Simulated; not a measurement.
The bohrium ion Bh2+, 105 electrons, occupied as [Rn] 5f14 6d4 6f1 (not the ground configuration). Calculated with a radial shooting solver on a logarithmic mesh with Libxc functionals: scalar-relativistic Kohn-Sham, revPBE, spin-unpolarised, spherical densities, finite nucleus; Fermi nuclear charge, rms radius 5.97 fm (estimated from 0.836 A^(1/3) + 0.57 fm).

X-ray form factor f0, the Fourier transform of the density (f0(0) = 105):

sin(theta)/lambda (1/angstrom)  f0 (electrons)
0.05                                   103.592
0.1                                    100.420
0.15                                    96.405
0.2                                     91.793
0.25                                    86.915
0.3                                     82.076
0.4                                     73.142
0.5                                     65.516
0.6                                     59.143
0.8                                     49.317
1                                       42.221
1.25                                    35.752
1.5                                     30.772
2                                       22.929

The calculation behind this took 0.21 s of wall time on one thread of Arm Neoverse V2. The host was shared, so the time is rough.
